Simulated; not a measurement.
Task: Charge is removed step by step from the 3p3/2 level of Er39+, starting from [Ne] 3s2 3p(1/2: 2, 3/2: 4) 3d10 4s1. Calculated with a radial shooting solver on a logarithmic mesh with Libxc functionals: Dirac Kohn-Sham, PBE, spin-unpolarised, spherical densities, finite nucleus; Fermi nuclear charge, rms radius 5.2516 fm. At the starting occupation the eigenvalue is -3403.1 eV. Estimate the energy to remove one whole electron from this level, the eigenvalue at the end, and how far E(n) bends from a straight line.

Result: Delta-SCF 3453.7 eV; final eigenvalue -3504.5 eV; the deviation from the straight line is -12.672 eV at 0.5 electron removed, the largest on the grid computed. Slater's transition state (half an electron removed) gives 3453.7 eV. Integrating minus the eigenvalue over the occupation (Janak's theorem) gives 3453.7 eV. The mean slope of the eigenvalue, de/dn, is 101 eV per electron.

Cost: 11 timed runs behind this took 0.07 s of wall time each, on one thread (processor not recorded).
